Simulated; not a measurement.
Ra I, configuration [Rn] 7s2.

Calculated with a radial shooting solver on a logarithmic mesh with Libxc functionals: scalar-relativistic Kohn-Sham, PBE, spin-polarised, spherical densities, point nucleus; hard spherical wall at 3.5 bohr.

Energy parts (hartree):
part                       energy
total                 -24971.3411
kinetic                28909.5753
electron-nucleus      -62905.3351
Hartree                 9461.7342
exchange-correlation    -437.3155

Orbitals (lengths in bohr, moments of r in powers of bohr; r(90%) holds 90 % of the orbital's charge):
orbital,occ.,eigenvalue (hartree),r(90%),<1/r>
1s,2,-3830.152,0.0268,113.8
2s,2,-703.2906,0.0954,26.77
2p,6,-592.1529,0.0922,22.83
3s,2,-173.9125,0.232,9.895
3p,6,-142.7069,0.241,8.773
3d,10,-113.8510,0.226,8.180
4s,2,-42.13281,0.492,4.297
4p,6,-31.92921,0.533,3.815
4d,10,-21.05645,0.570,3.442
4f,14,-9.30475,0.606,3.085
5s,2,-8.22793,1.04,1.889
5p,6,-5.19389,1.18,1.628
5d,10,-1.89514,1.48,1.308
6s,2,-0.73860,2.36,0.7699
6p,6,-0.05113,2.63,0.6532
6d,0,0.78707,2.84,0.5882
7s,2,1.27768,2.98,0.6412
7p,0,1.95030,3.02,0.6707

The highest occupied level is 7s at 34.767 eV. The configuration is held as typed, so some empty levels lie below it. The pressure on the wall is 788 GPa.

Run time: the run behind this needed 0.31 s on one thread (processor not recorded).
